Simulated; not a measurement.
Program: an electronic-structure code.

input.yaml

```yaml
accuracy: low
crystal:
  lattice:
    - [5.048742, 0.0, 0.0]
    - [0.0, 5.048742, 0.0]
    - [0.0, 0.0, 17.1647]
  atoms:
    - { symbol: H, position: [0.4277868, 0.0, 0.0582591] }
    - { symbol: H, position: [0.0722132, 0.0, 0.0582591] }
    - { symbol: H, position: [0.9277868, 0.0, 0.0582591] }
    - { symbol: H, position: [0.5722132, 0.0, 0.0582591] }
    - { symbol: H, position: [0.4277868, 0.5, 0.0582591] }
    - { symbol: H, position: [0.0722132, 0.5, 0.0582591] }
    - { symbol: H, position: [0.9277868, 0.5, 0.0582591] }
    - { symbol: H, position: [0.5722132, 0.5, 0.0582591] }
    - { symbol: C, position: [0.25, 0.0, 0.0952362] }
    - { symbol: C, position: [0.75, 0.0, 0.0952362] }
    - { symbol: C, position: [0.25, 0.5, 0.0952362] }
    - { symbol: C, position: [0.75, 0.5, 0.0952362] }
    - { symbol: C, position: [0.25, 0.25, 0.1472324] }
    - { symbol: C, position: [0.75, 0.25, 0.1472324] }
    - { symbol: C, position: [0.25, 0.75, 0.1472324] }
    - { symbol: C, position: [0.75, 0.75, 0.1472324] }
    - { symbol: C, position: [-0.00380795, 0.24994678, 0.19530023] }
    - { symbol: C, position: [0.50396161, 0.24998084, 0.19428311] }
    - { symbol: C, position: [0.00039042, 0.7500642, 0.20412714] }
    - { symbol: C, position: [0.49912698, 0.75002967, 0.20293873] }
    - { symbol: C, position: [-0.00181672, 0.01648624, 0.25352032] }
    - { symbol: C, position: [0.50112252, 0.01808742, 0.25181052] }
    - { symbol: C, position: [-0.00184796, 0.4838039, 0.25357564] }
    - { symbol: C, position: [0.50101604, 0.48216555, 0.25181906] }
    - { symbol: C, position: [0.25108203, 0.10667257, 0.29371001] }
    - { symbol: C, position: [0.74920282, 0.07856787, 0.30245824] }
    - { symbol: C, position: [0.25104254, 0.39320019, 0.29355809] }
    - { symbol: C, position: [0.7490089, 0.4217886, 0.30259478] }
    - { symbol: Al, position: [0.65999016, 0.75155022, 0.37044003], spin: -0.05 }
magnetization:
  spin_polarized: true
basis:
  ecutwfc: 420.0
kpoints:
  mp_grid: { grid: [2, 2, 1] }
hamiltonian:
  xc: pbe
  dispersion: d3bj
  pseudopotentials: { kind: paw, paw: { folder: soft_1 } }
scf:
  occupations: { method: fermi_dirac, width: 0.02 }
  lower_state_search: "off"
  max_iter: 2
md:
  timestep: 0.5
  n_steps: 25
  ensemble: nvt_langevin
  temperature: 750.0
  initial_velocities: maxwell_boltzmann
  seed: 362407
  friction: 0.005
  constraints: [{ sites: [0, 1, 2, 3, 4, 5, 6, 7, 8, 9, 10, 11, 12, 13, 14, 15] }]
```

Run as:

```bash
$ dft run input.yaml --threads 1 --pin off --max-ram 3072MiB --backend cpu --events-out ev --progress --plain --runs-dir out
```

Q: What happens when this is run?

A: The calculation stopped without meeting its thresholds.

```
[...]
Error: did not converge after 2 iterations: dr2 = 1.26e1 (threshold 1.00e-7), under the density mixer `msr1`, which `scf.mixing.algorithm: auto` chose by the deck's other keys (type `scf.mixing.algorithm: msr1` to keep it); raise `scf.max_iter`, which need not help a stalled SCF, or adjust the mixing (`scf.mixing`) or, under a smearing, its width (`scf.occupations.width`, in either direction: another width is another result); this run sums exchange and correlation on more points than the dense …
```

Run time: the run behind this (29 atoms in its input, 2 SCF iterations) lasted 7.4 s of wall time on one thread of Arm Neoverse V1, with a peak memory of 0.72 GiB. The host was shared with other jobs. The program was a development build.
